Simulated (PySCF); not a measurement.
Mo(Bz)(CO)3 (C9H6MoO3), SMILES [O+]#[C-]->[Mo](<-[C-]#[O+])<-[C-]#[O+].c1ccccc1 (of its parts, which are bonded in the computed structure), neutral, multiplicity 1.

Coordinates come from a B3LYP-D3(BJ)/def2-SVP optimisation. The spin state was assumed, not searched. The isomer is the one that the SMILES or the coordinates give; other isomers of the formula were not compared. The def2 effective core potentials stand for the cores of Mo; spin–orbit coupling is left out.

Calculation: CAM-B3LYP/def2-SVP run with PySCF.

Isolated molecule, no solvent.

**Question.** Estimate the frontier levels, gap, dipole moment and polarisability. (An estimate is asked for; the answer gives what the named calculation found.)

**Answer.** 
The highest occupied level is -6.99 eV and the lowest empty level comes out as -0.32 eV. The orbital gap is 6.67 eV and the dipole moment is 5.90 D. The quadrupole, principal values (traceless, Buckingham form, about the centre of nuclear charge) is -4.92, 2.46, 2.46 D·Å and the mean static polarisability comes out as 136.4 bohr³ (20.21 Å³). The polarisability, principal values is 127.7, 127.7, 153.9 bohr³.
